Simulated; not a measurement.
The same ligand exchange along the group O, S, Se.

Program: an electronic-structure code. Geometries: PBE0-D4/def2-TZVP. ΔE: electronic, gas phase. CCSD(T)/CBS is the MP2 limit (def2-TZVPP, def2-QZVPP) plus CCSD(T) − MP2 in def2-TZVPP, frozen cores. This one scheme is used for every species. DFT in def2-TZVPP. For Se outer-core shells are correlated without core-valence functions, which leaves a few kJ/mol of doubt a bond. Scalar relativity is left out up to krypton. One conformer a species, not always the lowest.

```json
{"reaction": "`CBC=O` + `NBN` → `CBNBN` + `C=O`", "CCSD(T)/CBS(def2) (kJ/mol)": "?"}
{"reaction": "`CBC=S` + `NBN` → `CBNBN` + `C=S`", "CCSD(T)/CBS(def2) (kJ/mol)": "-104"}
{"reaction": "`CBC=[Se]` + `NBN` → `CBNBN` + `C=[Se]`", "CCSD(T)/CBS(def2) (kJ/mol)": "-96"}
```

(1) Fill in the missing values. (An estimate is asked.)

Largest T1 diagnostic: 0.019, for `CBC=S`.

Results:

(1) Computed: `CBC=O` + `NBN` → `CBNBN` + `C=O`: -129.3 kJ/mol.

Wall-clock times of runs on species here: PBE0-D4/def2-TZVP vibrational analysis (8 runs), 4 s to 5.1 min each. They ran on 2 to 4 threads of various AMD EPYC and Arm Neoverse processors (where recorded). Some shared hosts; development build.
